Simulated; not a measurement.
Harmonic frequencies (cm⁻¹) at PBE0-D4/def2-TZVP from the program: 104, 144, 255, 369, 438, 548, 732, 795, 858, 928, 960, 980, 1019, 1030, 1072, 1134, 1186, 1224, 1233, 1304, 1317, 1339, 1359, 1388, 1423, 1466, 1524, 3077, 3096, 3120, 3125, 3132, 3157.

Task: Which molecule is it?
A. `F[C@@H]1CC[C@H](F)O1`
B. `F[C@H]1COC[C@@H]1F`
C. `F[C@@H]1CCO[C@H]1F`
D. `FC1=C(F)C(F)(F)C(F)(F)C1F`

Result: C.

Wall times of runs on species here: PBE0-D4/def2-TZVP vibrational analysis (4 runs), 98 s to 5.5 min each. They ran on 4 threads of various AMD EPYC, Arm Neoverse and Intel Xeon processors, plus one NVIDIA H100 GPU for one of the runs. Shared hosts and GPUs; development build.
